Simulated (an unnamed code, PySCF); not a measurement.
Bi(Br)2(Me) (CH₃BiBr₂), SMILES [CH3][Bi]([Br])[Br]. Atoms are numbered in the order given.

```xyz
7

Bi     0.3071     0.6612     0.0000
Br    -0.1452    -0.9472     2.0206
Br    -0.1452    -0.9472    -2.0206
C     -1.8074     1.4553     0.0000
H     -1.9598     2.0607     0.9047
H     -2.4853     0.5923     0.0000
H     -1.9598     2.0607    -0.9047
```
Charge 0, spin multiplicity 1.

Geometry: PBE0-D3(BJ)/def2-SVP. The structure was generated by enumeration; whether it is a known compound was not checked. The def2 effective core potentials stand for the cores of Bi; spin–orbit coupling is left out.

Two levels are set side by side: PBE-D3(BJ)/def2-SVP (unnamed code) and PBE0-D3(BJ)/def2-SVP (unnamed code). Each level has its own optimised geometry; the coordinates shown are those of the second. Frequencies come from the Hessian of PySCF at each geometry. Differences are taken from unrounded values.

```json
[
 {"quantity": "mean bond length (Å)", "PBE0-D3(BJ)": "1.800", "PBE-D3(BJ)": "1.817", "PBE-D3(BJ) minus PBE0-D3(BJ)": "0.017"},
 {"quantity": "bond Bi1–Br2 (Å)", "PBE0-D3(BJ)": "2.622", "PBE-D3(BJ)": "2.648", "PBE-D3(BJ) minus PBE0-D3(BJ)": "0.026"},
 {"quantity": "bond Bi1–Br3 (Å)", "PBE0-D3(BJ)": "2.622", "PBE-D3(BJ)": "2.648", "PBE-D3(BJ) minus PBE0-D3(BJ)": "0.026"},
 {"quantity": "bond Bi1–C4 (Å)", "PBE0-D3(BJ)": "2.259", "PBE-D3(BJ)": "2.288", "PBE-D3(BJ) minus PBE0-D3(BJ)": "0.029"},
 {"quantity": "bond C4–H5 (Å)", "PBE0-D3(BJ)": "1.099", "PBE-D3(BJ)": "1.107", "PBE-D3(BJ) minus PBE0-D3(BJ)": "0.008"},
 {"quantity": "bond C4–H6 (Å)", "PBE0-D3(BJ)": "1.097", "PBE-D3(BJ)": "1.105", "PBE-D3(BJ) minus PBE0-D3(BJ)": "0.008"},
 {"quantity": "bond C4–H7 (Å)", "PBE0-D3(BJ)": "1.099", "PBE-D3(BJ)": "1.107", "PBE-D3(BJ) minus PBE0-D3(BJ)": "0.008"},
 {"quantity": "highest harmonic wavenumber (cm⁻¹)", "PBE0-D3(BJ)": "3216", "PBE-D3(BJ)": "3128", "PBE-D3(BJ) minus PBE0-D3(BJ)": "-88"},
 {"quantity": "mean harmonic wavenumber (cm⁻¹)", "PBE0-D3(BJ)": "1088", "PBE-D3(BJ)": "1050", "PBE-D3(BJ) minus PBE0-D3(BJ)": "-38"},
 {"quantity": "zero-point energy (kcal/mol)", "PBE0-D3(BJ)": "23.33", "PBE-D3(BJ)": "22.52", "PBE-D3(BJ) minus PBE0-D3(BJ)": "-0.81"}
]
```

GGA bonds tend to be longer and softer than those of functionals with exact exchange. Differences between two approximate levels are no errors against the true value.
